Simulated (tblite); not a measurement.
Torsional barriers computed with GFN2-xTB (tblite), climbing-image nudged elastic band, gas phase; electronic energies of the top image counted from the start geometry. The bands met a force threshold of 0.05 eV/Å; their tops weren't refined or checked by frequencies and can lie a kcal/mol or more above the method's true saddle points. Atom numbers follow the mapped SMILES.

Question: Rank the forward barriers of these bands, lowest first.
A. `[F:1]/[CH:2]=[CH:3]\[Se:4][CH2:5][C:6]([F:7])([F:8])[F:9]`: Se4–C5–C6–F9 from -177° to -57°
B. `[F:1][CH:2]([F:3])[CH2:4][SeH:5]`: F3–C2–C4–Se5 from -69° to 59°
C. `[CH3:1][O:2][C:3](=[O:4])[c:5]1[o:6][cH:7][cH:8][p:9]1`: P9–C5–C3–O2 from -1° to 180°
D. `[CH3:1]/[CH:2]=[CH:3]\[CH2:4][CH:5]([F:6])[F:7]`: C3–C4–C5–F7 from -66° to 60°
E. `[CH3:1][C:2](=[O:3])[NH:4][C:5]1=[CH:6][CH2:7][O:8][CH2:9]1`: C9–C5–N4–C2 from 0° to 180°

Answer: A (1.8 kcal/mol), B (2.8 kcal/mol), D (3.3 kcal/mol), E (6.3 kcal/mol), C (7.0 kcal/mol).

```
             SMILES                              ends of the turned bond  barrier (kcal/mol)  end above start (kcal/mol)  dihedral at top (°)  bond at start (Å)  bond at top (Å)  Eyring rate at 298 K (s⁻¹)
F/C=C\[Se]CC(F)(F)F            sp3 carbon bound to selenium / CF3 carbon                 1.8                         0.0                 -117              1.508            1.519                   3 × 10^11
        FC(F)C[SeH]           CHF2 carbon / sp3 carbon bound to selenium                 2.8                         0.2                   -6              1.515            1.528                   5 × 10^10
       C/C=C\CC(F)F                         allylic carbon / CHF2 carbon                 3.3                         0.9                   -1              1.523            1.537                   2 × 10^10
    CC(=O)NC1=CCOC1     vinylic carbon bearing nitrogen / amide nitrogen                 6.3                         0.6                   89              1.385            1.409                    1 × 10^8
     COC(=O)c1occp1  substituted aromatic carbon / ester carbonyl carbon                 7.0                         0.4                   88              1.458            1.494                    5 × 10^7
```

Rates take the electronic barrier for the free energy of activation. GFN2-xTB barriers can miss by several kcal/mol, and conformer orders can be wrong, so the ranking may change at better levels.

Time and hardware: 5 timed runs behind this (inputs of 9 to 18 atoms) took 1.5 to 12 s of wall time each (median 2.3 s), on one thread of various Arm Neoverse and Intel Xeon processors (where recorded). Some hosts were shared with other jobs.
